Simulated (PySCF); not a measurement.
Correlation energy of Ba⁻ (barium, charge -1)

[Xe] 5d1 6s2, 2D determinant. All numbers are calculated (PySCF 2.14, scalar relativity by spin-free X2C-1e, in x2c-TZVPPall with one added diffuse shell each of s, p, d type (12s8p7d2f1g, 94 functions)). Frozen: [Kr] 4d10; 11 electrons correlated.

```tsv
level	correlation energy (mhartree)
CCSD	-226.85
(T)	-10.72
CCSD(T)	-237.57
```

Diagnostics: T1 = 0.065, D1 = 0.2843, largest double amplitude 0.113.

Spin-orbit coupling, absent here, splits the open shell strongly. The configuration of this anion was assumed by filling the next shell in order. It is not the known or likely ground configuration (Ca⁻, Sr⁻ and Ba⁻, for instance, bind a p electron), so these values are not the electron affinity of the element. T1 exceeds 0.03, a sign that the reference determinant is poor.

Cost of the coupled-cluster step: of the order of 30 core-seconds, for 11 correlated electrons.

Iterations:

```
CC2 = 0
CCSD nocc = (np.int64(6), np.int64(5)), nmo = (71, 71)
frozen orbitals [[0, 1, 2, 3, 4, 5, 6, 7, 8, 9, 10, 11, 12, 13, 14, 15, 16, 17, 18, 19, 20, 21, 22], [0, 1, 2, 3, 4, 5, 6, 7, 8, 9, 10, 11, 12, 13, 14, 15, 16, 17, 18, 19, 20, 21, 22]]
max_cycle = 100
direct = 0
conv_tol = 1e-08
conv_tol_normt = 1e-06
diis_space = 8
diis_start_cycle = 0
Init t2, MP2 energy = -0.20190093696018
Init E_corr(UCCSD) = -0.201900937023489
cycle = 1  E_corr(UCCSD) = -0.215306313392356  dE = -0.0134053764  norm(t1,t2) = 0.144704
cycle = 2  E_corr(UCCSD) = -0.222281975994617  dE = -0.0069756626  norm(t1,t2) = 0.0637839
cycle = 3  E_corr(UCCSD) = -0.225520868995534  dE = -0.003238893  norm(t1,t2) = 0.0467886
cycle = 4  E_corr(UCCSD) = -0.226910088955574  dE = -0.00138921996  norm(t1,t2) = 0.0204673
cycle = 5  E_corr(UCCSD) = -0.226348691368262  dE = 0.000561397587  norm(t1,t2) = 0.0113944
cycle = 6  E_corr(UCCSD) = -0.226980267363958  dE = -0.000631575996  norm(t1,t2) = 0.00508036
cycle = 7  E_corr(UCCSD) = -0.226843286245692  dE = 0.000136981118  norm(t1,t2) = 0.00302885
cycle = 8  E_corr(UCCSD) = -0.226824833224188  dE = 1.84530215e-05  norm(t1,t2) = 0.00104031
cycle = 9  E_corr(UCCSD) = -0.226843344459904  dE = -1.85112357e-05  norm(t1,t2) = 0.000506172
cycle = 10  E_corr(UCCSD) = -0.22684259053064  dE = 7.53929263e-07  norm(t1,t2) = 0.000183796
cycle = 11  E_corr(UCCSD) = -0.226848293098702  dE = -5.70256806e-06  norm(t1,t2) = 9.78566e-05
cycle = 12  E_corr(UCCSD) = -0.226847613197113  dE = 6.79901589e-07  norm(t1,t2) = 4.59361e-05
cycle = 13  E_corr(UCCSD) = -0.226847233630384  dE = 3.7956673e-07  norm(t1,t2) = 1.75577e-05
cycle = 14  E_corr(UCCSD) = -0.226847315966139  dE = -8.23357557e-08  norm(t1,t2) = 6.48541e-06
cycle = 15  E_corr(UCCSD) = -0.226847408768072  dE = -9.28019325e-08  norm(t1,t2) = 2.45107e-06
cycle = 16  E_corr(UCCSD) = -0.226847395476229  dE = 1.32918426e-08  norm(t1,t2) = 9.63854e-07
cycle = 17  E_corr(UCCSD) = -0.226847371931571  dE = 2.35446581e-08  norm(t1,t2) = 4.82843e-07
cycle = 18  E_corr(UCCSD) = -0.226847374624616  dE = -2.69304512e-09  norm(t1,t2) = 1.992e-07
UCCSD converged
E(UCCSD) = -8131.7960149323  E_corr = -0.2268473746246163
UCCSD(T) correction = -0.0107212281458116
```

This basis was not built for core-valence correlation, so the inner-shell part is incomplete.
